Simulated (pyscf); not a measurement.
cyclic H₄O₂Si₂ (SMILES O1[SiH2]O[SiH2]1) + F–CH•–F -> •O–SiH₂–O–SiH₂–CH(F)–F, a ring opening by addition (doublet surface; O–Si broken, C–Si formed). Structures and frequencies: ωB97X-D3(BJ)/def2-SVP in PySCF. Energies in kcal/mol from the separated reactants.

Small-basis levels: PySCF, no dispersion term, spherical d functions. AM1 to PM7: differences of heats of formation from MOPAC, which are fitted to 298 K values and so differ in kind from electronic energies by zero-point and thermal terms. GFN2-xTB: tblite. Open shells are spin-unrestricted. 

```csv
level,barrier,reaction energy
HF/STO-3G,14.2,-25.2
HF/3-21G,27.0,-21.9
MP2/6-31G*,39.8,+19.6
BP86/6-31G*,19.7,+14.1
B3LYP/STO-3G,14.9,-2.0
B3LYP/6-311+G**,27.3,+11.2
GFN2-xTB,16.4,+8.0
PM3,[?],+26.3
PM7,[?],+6.8
ωB97M-D3(BJ)/def2-TZVP,[?],+16.8
```

Question: Fill in the missing entries.

Answer: 
- PM3, barrier: 34.1
- PM7, barrier: 23.2
- ωB97M-D3(BJ)/def2-TZVP, barrier: 29.9

Against the last row the barrier runs from -15.7 (HF/STO-3G) to +9.9 kcal/mol (MP2/6-31G*). ωB97M-D3(BJ)/def2-TZVP has limits of its own. On the reactant side the descent ends in a loose complex of the two reactants (not fully relaxed), 3.8 kcal/mol under the separated species and 32.7 kcal/mol under the saddle at ωB97X-D3(BJ)/def2-TZVP. The ring of cyclic H₄O₂Si₂ is held by its Si–O bonds; the two Si atoms sit close across it without a formal bond. One saddle was located; it need not be the lowest between these sides.
